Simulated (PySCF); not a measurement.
15N chemical shifts

PySCF 2.14 calculation with NMR shieldings at PBE0/pcSseg-1/GIAO and coordinates at the GFN2-xTB level; one computed conformer, no relativistic terms, isolated molecule, equivalent nuclei averaged.

Shieldings were converted by a linear fit to measured shifts: 15N (scatter 6.3 ppm rms vs CH3NO2, solution or neat liquid). Occasional misses reach two or three times the rms, and more in compound classes unlike the fitted ones.

(1) Give the 15N shifts of `N#C[C@@H]1CC[SiH2]C/C1=C/F`, `C[C@@H]1C[C@H](C#N)/C(=C/F)[SiH2]1`.

(2) Order these by 15N shift, lowest first.
A. C/C=C1\[SiH2][C@@H](CC#N)[C@@H]1F
B. C/N=C\C#C[C@@]1([SiH3])C[C@H]1F
C. C#C[Si@@](F)(C#CC)N(C)C
D. C[Si]([SiH3])([SiH3])C#N
E. CC(C)[Si@@](C)(O)[SiH2]N

Results:

(1) 
```csv
compound,environment,δ (ppm)
N#C[C@@H]1CC[SiH2]C/C1=C/F,nitrile nitrogen,-115.8
C[C@@H]1C[C@H](C#N)/C(=C/F)[SiH2]1,nitrile nitrogen,-118.5
```

(2) E (-396.0 ppm, nitrogen bonded to Si, 2 H), C (-363.4 ppm, nitrogen bonded to 2 C, Si), A (-120.5 ppm, nitrile nitrogen), D (-55.0 ppm, nitrile nitrogen), B (-13.6 ppm, imine nitrogen).

Timing: 7 timed runs behind this (PBE0/pcSseg-1 NMR shielding; inputs of 15 to 23 atoms) took 56 s to 2.1 min of wall time each (median 89 s), on one thread of various Arm Neoverse processors. The hosts were shared with other jobs, which can slow a run.
